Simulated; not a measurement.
Species: 4-fluoro-3-methyl-2H-oxete, C4H5FO, net charge 0, singlet state. 
Geometry from a B3LYP-D3(BJ)/def2-TZVP optimisation:
SMILES: CC1=C(F)OC1
```xyz
11

C      2.0730    -0.3381     0.2524
C      0.6025    -0.3348     0.0876
C     -0.3950     0.5299    -0.0761
F     -0.5644     1.8289    -0.1734
O     -1.4825    -0.2883    -0.1485
C     -0.4876    -1.3874     0.0291
H      2.3749    -0.7906     1.2015
H      2.4587     0.6817     0.2341
H      2.5705    -0.8960    -0.5463
H     -0.7114    -1.9295     0.9467
H     -0.5110    -2.0374    -0.8444
```
Charge 0, spin multiplicity 1.

Basis-set convergence of Hartree-Fock and MP2 correlation energies (hartree) with the program. Correlated levels leave the core frozen unless marked. No spin-orbit coupling. Non-relativistic.

| basis | functions | E(HF) | E(corr, MP2) |
|---|---|---|---|
| cc-pVDZ | 109 | -328.62711 | -0.90475 |
| cc-pVTZ | 250 | ? | ? |

What belongs in the gaps?


- cc-pVTZ, E(HF): -328.72720
- cc-pVTZ, E(corr, MP2): -1.13480
